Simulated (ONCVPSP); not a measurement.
## Building the ONCV potential for Th (revPBE, scalar-relativistic).

```json
{"Element": "thorium", "Generator": "ONCVPSP 4.0.1", "Type": "optimised norm-conserving Vanderbilt (ONCV)", "Functional": "revPBE", "Relativity": "scalar-relativistic", "Frozen core": "[Xe] 4f14 5d10", "Valence charge": "12", "Reference configuration": "6s2 6p6 6d2 7s1 (charge +1)", "Partial waves": "6s+7s: rc 2.85 bohr, ncon 5, nbas 9, qcut 4.1 1/bohr, 2 projectors; 6p: rc 2.95 bohr, ncon 4, nbas 8, qcut 5.6 1/bohr, 1 projector; 6d: rc 3.40 bohr, ncon 4, nbas 9, qcut 4.6 1/bohr, 2 projectors, debl 0.8 Ha; f scattering state at 0.02 Ha: rc 2.95 bohr, ncon 3, nbas 8, qcut 4.3 1/bohr, 1 projector", "Local potential": "polynomial inside 2.80 bohr (lpopt 5, dvloc0 0 Ha)", "Core correction": "Teter function fitted to the true core (icmod 2), fcfact 0.7"}
```

In the f channel the program set the typed energies aside and used -0.358 Ha.

All-electron outer shells of the reference configuration (revPBE, scalar-relativistic, ld1.x):

| shell | level (eV) | outermost node (bohr) | outermost maximum (bohr) |
| --- | --- | --- | --- |
| 6s | -51.84 | 0.81 | 1.42 |
| 6p | -29.29 | 0.93 | 1.67 |
| 7s | -9.36 | 1.81 | 3.40 |
| 6d | -8.60 | 1.12 | 2.37 |

Q: Estimate the cutoffs (Ha) at which the residual kinetic energy of the hardest occupied pseudo-wave falls to 1 and 0.1 mHa per electron.

A: 7.0 Ha and 9.7 Ha.

Q: What does a ghost test show?

A: No bound ghost flagged; no localised positive-energy state flagged.

Q: Tests: 6s2 6p6 6d2 7s2; 6s2 6p6 6d2 7s0; 6s2 6p6 6d1 7s0; 6s2 6p6 6d2 7s1.5. Which has the largest error in its energy relative to the reference configuration, and how large is it?

A: 6s2 6p6 6d1 7s0, with -15 meV (all-electron minus pseudo) on +30.80 eV.

Cost: the ONCVPSP run behind this took 4.5 s on one thread (processor not recorded).
